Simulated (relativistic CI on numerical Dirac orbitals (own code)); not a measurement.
## Forbidden lines of Th41+

Computed by Dirac-Coulomb-Breit CI, orbitals from a KLI potential per configuration, a model potential for QED, unscaled Slater integrals (own radial code, finite nucleus).

Configuration list (outside the closed core [Ar] 3d10): 4s2.4p6.4d10.4f3, 4s2.4p6.4d9.4f4, 4s2.4p6.4d10.4f2.5s, 4s2.4p5.4d10.4f4, 4s2.4p6.4d10.4f2.5p, 4s2.4p6.4d10.4f.5s2, 4s.4p6.4d10.4f4, 4s2.4p4.4d10.4f5, 4s2.4p6.4d10.4f.5s.5p, 4s2.4p6.4d10.4f2.5d, 4s2.4p6.4d9.4f3.5s, 4s2.4p6.4d10.4f.5p2, 4s2.4p6.4d10.4f.5s.5d, 4s2.4p6.4d9.4f2.5s2, 4s2.4p6.4d10.4f2.5f, 4s2.4p6.4d9.4f3.5p, 4s2.4p6.4d10.4f.5p.5d, 4p6.4d10.4f5, 4s2.4p6.4d10.4f2.5g, 4s2.4p6.4d10.4f2.6s, 4s2.4p6.4d10.4f.5d2, 4s2.4p6.4d10.4f2.6p, 4s2.4p5.4d10.4f3.5s, 4s2.4p5.4d10.4f2.5s2, 4s2.4p6.4d10.4f2.6d, 4s2.4p6.4d10.4f2.6g, 4s2.4p6.4d10.4f2.7s, 4s.4p6.4d10.4f2.5s2, 4p6.4d10.4f4.5s. Levels of other configurations are missing.

| λ vac (nm) | Lower | Upper | Type | A (s⁻¹) | gf | Branching (%) |
| --- | --- | --- | --- | --- | --- | --- |
| 64.556 | 4s2.4p6.4d10.4f3 4I°_13/2 [6] | 4s2.4p6.4d10.4f3 2I°_13/2 [28] | M1 | 4.00e+03 | 3.50e-06 | 35.8 |
| 65.082 | 4s2.4p6.4d10.4f3 4I°_11/2 [3] | 4s2.4p6.4d10.4f3 2H°_11/2 [21] | M1 | 4.10e+03 | 3.12e-06 | 23.3 |
| 69.245 | 4s2.4p6.4d10.4f3 4I°_11/2 [3] | 4s2.4p6.4d10.4f3 2H°_9/2 [18] | M1 | 4.02e+03 | 2.89e-06 | 12.9 |
| 69.649 | 4s2.4p6.4d10.4f3 4G°_7/2 [11] | 4s2.4p6.4d10.4f3 2F°_5/2 [31] | M1 | 9.47e+03 | 4.13e-06 | 19.4 |
| 69.910 | 4s2.4p6.4d10.4f3 4I°_9/2 [1] | 4s2.4p6.4d10.4f3 2G°_7/2 [9] | M1 | 3.26e+03 | 1.91e-06 | 94.6 |
| 75.154 | 4s2.4p6.4d10.4f3 2K°_15/2 [10] | 4s2.4p6.4d10.4f3 2L°_17/2 [29] | M1 | 8.92e+03 | 1.36e-05 | 87.9 |
| 75.875 | 4s2.4p6.4d10.4f3 4F°_3/2 [2] | 4s2.4p6.4d10.4f3 4D°_5/2 [15] | M1 | 6.75e+03 | 3.50e-06 | 47.1 |
| 81.619 | 4s2.4p6.4d10.4f3 2G°_7/2 [9] | 4s2.4p6.4d10.4f3 2D°_5/2 [23] | M1 | 6.79e+03 | 4.07e-06 | 34.6 |
| 82.480 | 4s2.4p6.4d10.4f3 2G°_9/2 [5] | 4s2.4p6.4d10.4f3 2H°_11/2 [21] | M1 | 1.09e+04 | 1.34e-05 | 62.1 |
| 83.022 | 4s2.4p6.4d10.4f3 4D°_5/2 [15] | 4s2.4p6.4d10.4f3 2F°_5/2 [31] | M1 | 1.76e+04 | 1.09e-05 | 36.0 |
| 83.403 | 4s2.4p6.4d10.4f3 4I°_9/2 [1] | 4s2.4p6.4d10.4f3 2G°_9/2 [5] | M1 | 1.50e+04 | 1.56e-05 | 98.3 |
| 84.967 | 4s2.4p6.4d10.4f3 4I°_11/2 [3] | 4s2.4p6.4d10.4f3 2K°_13/2 [17] | M1 | 3.25e+04 | 4.93e-05 | 91.4 |
| 89.282 | 4s2.4p6.4d10.4f3 2G°_9/2 [5] | 4s2.4p6.4d10.4f3 2H°_9/2 [18] | M1 | 1.90e+04 | 2.27e-05 | 61.2 |
| 90.951 | 4s2.4p6.4d10.4f3 4D°_1/2 [12] | 4s2.4p6.4d10.4f3 2D°_3/2 [30] | M1 | 1.57e+04 | 7.77e-06 | 43.1 |
| 92.900 | 4s2.4p6.4d10.4f3 4S°_3/2 [8] | 4s2.4p6.4d10.4f3 2D°_3/2 [22] | M1 | 2.25e+04 | 1.17e-05 | 80.5 |
| 94.390 | 4s2.4p6.4d10.4f3 4G°_7/2 [11] | 4s2.4p6.4d10.4f3 2H°_9/2 [24] | M1 | 1.63e+04 | 2.18e-05 | 68.3 |
| 96.768 | 4s2.4p6.4d10.4f3 4I°_13/2 [6] | 4s2.4p6.4d10.4f3 4I°_15/2 [19] | M1 | 1.01e+04 | 2.26e-05 | 59.4 |
| 99.958 | 4s2.4p6.4d10.4f3 2H°_11/2 [13] | 4s2.4p6.4d10.4f3 2I°_13/2 [28] | M1 | 3.87e+03 | 8.12e-06 | 34.6 |
| 102.46 | 4s2.4p6.4d10.4f3 4F°_5/2 [7] | 4s2.4p6.4d10.4f3 4F°_7/2 [20] | M1 | 1.89e+04 | 2.38e-05 | 70.4 |
| 102.75 | 4s2.4p6.4d10.4f3 4G°_5/2 [4] | 4s2.4p6.4d10.4f3 4D°_5/2 [15] | M1 | 7.12e+03 | 6.77e-06 | 49.7 |
| 105.40 | 4s2.4p6.4d10.4f3 2G°_7/2 [9] | 4s2.4p6.4d10.4f3 4F°_7/2 [20] | M1 | 6.55e+03 | 8.73e-06 | 24.5 |
| 110.12 | 4s2.4p6.4d10.4f3 2H°_11/2 [13] | 4s2.4p6.4d10.4f3 4G°_11/2 [26] | M1 | 9.52e+03 | 2.08e-05 | 61.5 |
| 112.53 | 4s2.4p6.4d10.4f3 2G°_7/2 [9] | 4s2.4p6.4d10.4f3 2H°_9/2 [18] | M1 | 6.70e+03 | 1.27e-05 | 21.6 |
| 114.30 | 4s2.4p6.4d10.4f3 4I°_9/2 [1] | 4s2.4p6.4d10.4f3 4I°_11/2 [3] | M1 | 2.13e+04 | 5.00e-05 | 100.0 |
| 118.70 | 4s2.4p6.4d10.4f3 4F°_3/2 [2] | 4s2.4p6.4d10.4f3 4S°_3/2 [8] | M1 | 9.27e+03 | 7.84e-06 | 96.6 |
| 121.70 | 4s2.4p6.4d10.4f3 4F°_3/2 [2] | 4s2.4p6.4d10.4f3 4F°_5/2 [7] | M1 | 9.79e+03 | 1.30e-05 | 94.4 |
| 133.63 | 4s2.4p6.4d10.4f3 2K°_15/2 [10] | 4s2.4p6.4d10.4f3 4I°_15/2 [19] | M1 | 6.66e+03 | 2.85e-05 | 39.3 |
| 134.78 | 4s2.4p6.4d10.4f3 4G°_5/2 [4] | 4s2.4p6.4d10.4f3 4G°_7/2 [11] | M1 | 1.19e+04 | 2.58e-05 | 94.3 |
| 138.93 | 4s2.4p6.4d10.4f3 4I°_13/2 [6] | 4s2.4p6.4d10.4f3 2K°_13/2 [17] | M1 | 3.05e+03 | 1.24e-05 | 8.6 |
| 218.75 | 4s2.4p6.4d10.4f3 4I°_11/2 [3] | 4s2.4p6.4d10.4f3 4I°_13/2 [6] | M1 | 2.25e+03 | 2.26e-05 | 100.0 |

Terms are leading LS components. Brackets give the number of a level in order of energy, since labels repeat. The list gives strong lines, with weight on those to low levels, among the lowest 400 of 9933 levels, so that lines to higher ones, which can be the strongest, are missing. Levels whose partners in the same complex of configurations lie outside the list can be far off, and so can their lines. Rates are taken at the computed energies, electric ones in the length gauge.

At this charge energies of transitions that change n are usually good to better than 1 %, and those within a shell (Δn = 0) to a few per cent.

LS names give the leading component of a level, which can be under half, so a name can repeat, a term be missing and a line seem to break the LS rules.

Timing: the run behind this needed 18 s on one thread (processor not recorded).
